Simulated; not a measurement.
Question: All-electron atom: Hs9+ in [Rn] 5f13. Method: scalar-relativistic Kohn-Sham, LB94 model potential, spin-polarised, spherical densities, finite nucleus; open shells are filled with parallel spins first (spin-orbit coupling, left out, can overturn this in heavy ions); Fermi nuclear charge, rms radius 5.97 fm (estimated from 0.836 A^(1/3) + 0.57 fm); computed with a radial shooting solver on a logarithmic mesh with Libxc functionals. Some entries of the table are withheld. Estimate them.

orbital  occ.  eigenvalue (eV)  <r> (bohr)  r(max) (bohr)
1s down     1        -174790.5     0.01049       0.005795
1s up       1        -174790.5     0.01049       0.005795
2s down     1        -35091.93     0.04401        0.03678
2s up       1        -35091.92     0.04401        0.03678
2p down     3        -27070.87     0.04351        0.03344
2p up       3        -27070.86     0.04351        0.03344
3s up       1        -9415.544      0.1145         0.1059
3s down     1        -9415.478      0.1145         0.1059
3p up       3        -7264.554      0.1229         0.1132
3p down     3        -7264.458      0.1229         0.1132
3d up       5        -5852.884      0.1131        0.09353
3d down     5        -5852.818      0.1131        0.09353
4s up       1        -2733.753      0.2448         0.2347
4s down     1        -2733.571      0.2448         0.2347
4p up       3        -2038.491      0.2718         0.2598
4p down     3        -2038.384      0.2718         0.2598
4d up       5        -1501.289      0.2804         0.2625
4d down     5        -1501.193      0.2804         0.2625
4f up       7        -987.0399      0.2672         0.2218
4f down     7        -986.8866      0.2672         0.2218
5s up       1        -783.9947      0.4853         0.4688
5s down     1        -783.8427      0.4852         0.4687
5p up       3        -553.1334      0.5584         0.5335
5p down     3        -552.8145      0.5582         0.5334
5d up       5        -361.1014      0.6336         0.5892
5d down     5        -360.6623      0.6333         0.5890
6s up       1        -243.4952         (1)         0.9391
6s down     1        -242.9256         (2)         0.9391
5f up       7        -184.0130      0.7737         0.6644
5f down     6        -183.4913      0.7735         0.6640
6p up       3              (3)       1.200          1.124
6p down     3              (4)       1.202          1.124

Answer: 
(1) 6s up <r> (bohr): 0.9943
(2) 6s down <r> (bohr): 0.9948
(3) 6p up eigenvalue (eV): -180.1680
(4) 6p down eigenvalue (eV): -179.7071

Run time: the calculation behind this took 0.25 s on one thread (processor not recorded).
